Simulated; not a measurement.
All-electron atom: Sg+ in [Rn] 5f14 6d3 7s1 7d1 (not the ground configuration).

Calculated with a radial shooting solver on a logarithmic mesh with Libxc functionals: scalar-relativistic Kohn-Sham, LDA (Slater exchange, Perdew-Wang correlation), spin-polarised, spherical densities, finite nucleus; open shells are filled with parallel spins first (spin-orbit coupling, left out, can overturn this in heavy ions); Fermi nuclear charge, rms radius 5.97 fm (estimated from 0.836 A^(1/3) + 0.57 fm).

Energy parts (eV):
total: -1100281.98
kinetic: 1393292.81
electron-nucleus: -2875269.27
Hartree: 397883.66
exchange-correlation: -16189.18

Orbitals (lengths in bohr, moments of r in powers of bohr; r(max) is where P^2 peaks; r(90%) holds 90 % of the orbital's charge):
1s up: occ. 1; eigenvalue (eV) -165595.6; r(max) 0.006082; r(90%) 0.0205; <r^4> 8.816e-08
1s down: occ. 1; eigenvalue (eV) -165595.5; r(max) 0.006082; r(90%) 0.0205; <r^4> 8.816e-08
2s up: occ. 1; eigenvalue (eV) -32835.42; r(max) 0.03816; r(90%) 0.0719; <r^4> 0.00001115
2s down: occ. 1; eigenvalue (eV) -32835.34; r(max) 0.03816; r(90%) 0.0719; <r^4> 0.00001115
2p up: occ. 3; eigenvalue (eV) -25610.85; r(max) 0.03433; r(90%) 0.0734; <r^4> 0.00001217
2p down: occ. 3; eigenvalue (eV) -25610.77; r(max) 0.03433; r(90%) 0.0734; <r^4> 0.00001217
3s up: occ. 1; eigenvalue (eV) -8665.380; r(max) 0.1095; r(90%) 0.175; <r^4> 0.0003935
3s down: occ. 1; eigenvalue (eV) -8665.345; r(max) 0.1095; r(90%) 0.175; <r^4> 0.0003935
3p up: occ. 3; eigenvalue (eV) -6720.100; r(max) 0.1162; r(90%) 0.189; <r^4> 0.0005385
3p down: occ. 3; eigenvalue (eV) -6720.065; r(max) 0.1162; r(90%) 0.189; <r^4> 0.0005385
3d up: occ. 5; eigenvalue (eV) -5393.417; r(max) 0.09576; r(90%) 0.179; <r^4> 0.0004272
3d down: occ. 5; eigenvalue (eV) -5393.363; r(max) 0.09576; r(90%) 0.179; <r^4> 0.0004272
4s up: occ. 1; eigenvalue (eV) -2399.147; r(max) 0.2425; r(90%) 0.362; <r^4> 0.007462
4s down: occ. 1; eigenvalue (eV) -2399.079; r(max) 0.2425; r(90%) 0.362; <r^4> 0.007461
4p up: occ. 3; eigenvalue (eV) -1767.851; r(max) 0.2668; r(90%) 0.403; <r^4> 0.01141
4p down: occ. 3; eigenvalue (eV) -1767.783; r(max) 0.2668; r(90%) 0.403; <r^4> 0.01141
4d up: occ. 5; eigenvalue (eV) -1262.644; r(max) 0.2693; r(90%) 0.425; <r^4> 0.01390
4d down: occ. 5; eigenvalue (eV) -1262.567; r(max) 0.2693; r(90%) 0.425; <r^4> 0.01390
4f up: occ. 7; eigenvalue (eV) -771.7006; r(max) 0.2281; r(90%) 0.422; <r^4> 0.01324
4f down: occ. 7; eigenvalue (eV) -771.6295; r(max) 0.2281; r(90%) 0.422; <r^4> 0.01324
5s up: occ. 1; eigenvalue (eV) -592.4463; r(max) 0.4872; r(90%) 0.711; <r^4> 0.1136
5s down: occ. 1; eigenvalue (eV) -592.3055; r(max) 0.4872; r(90%) 0.711; <r^4> 0.1136
5p up: occ. 3; eigenvalue (eV) -385.3260; r(max) 0.5514; r(90%) 0.821; <r^4> 0.2007
5p down: occ. 3; eigenvalue (eV) -385.1900; r(max) 0.5515; r(90%) 0.821; <r^4> 0.2006
5d up: occ. 5; eigenvalue (eV) -206.6462; r(max) 0.6104; r(90%) 0.958; <r^4> 0.3669
5d down: occ. 5; eigenvalue (eV) -206.4859; r(max) 0.6104; r(90%) 0.957; <r^4> 0.3657
6s up: occ. 1; eigenvalue (eV) -104.6292; r(max) 0.9981; r(90%) 1.53; <r^4> 2.426
6s down: occ. 1; eigenvalue (eV) -103.8661; r(max) 0.9963; r(90%) 1.52; <r^4> 2.376
6p up: occ. 3; eigenvalue (eV) -54.4714; r(max) 1.219; r(90%) 1.97; <r^4> 6.530
6p down: occ. 3; eigenvalue (eV) -53.0355; r(max) 1.213; r(90%) 1.95; <r^4> 6.273
5f up: occ. 7; eigenvalue (eV) -43.4146; r(max) 0.7040; r(90%) 1.34; <r^4> 1.465
5f down: occ. 7; eigenvalue (eV) -42.9932; r(max) 0.7034; r(90%) 1.32; <r^4> 1.398
7s up: occ. 1; eigenvalue (eV) -18.4421; r(max) 2.381; r(90%) 3.81; <r^4> 91.94
6d up: occ. 3; eigenvalue (eV) -16.7074; r(max) 1.694; r(90%) 3.12; <r^4> 40.86
7s down: occ. 0; eigenvalue (eV) -16.0577; r(max) 2.390; r(90%) 3.92; <r^4> 102.2
6d down: occ. 0; eigenvalue (eV) -14.4211; r(max) 1.668; r(90%) 3.14; <r^4> 42.67
7d up: occ. 1; eigenvalue (eV) -4.0798; r(max) 5.733; r(90%) 9.15; <r^4> 2965
7d down: occ. 0; eigenvalue (eV) -3.3173; r(max) 6.234; r(90%) 10.1; <r^4> 4449

The highest occupied level is 7d up at -4.080 eV. The configuration is held as typed, so some empty levels lie below it. Spin moment in Bohr magnetons: 5. Summed over all electrons, <r^2> = 106.2 bohr^2, which gives a Langevin (diamagnetic) susceptibility term of -84.1 x 10^-6 cm^3/mol. The density falls to 0.001 e/bohr^3 at r = 4.55 bohr. The spin density at the nucleus is 885.4 e/bohr^3 (1s 2.3, 2s -2.6, 3s 1.2, 4s 1.1, 5s 0.3, 6s -77.0, 7s 960.1).

The run behind this took 0.39 s of wall time on one thread (processor not recorded).
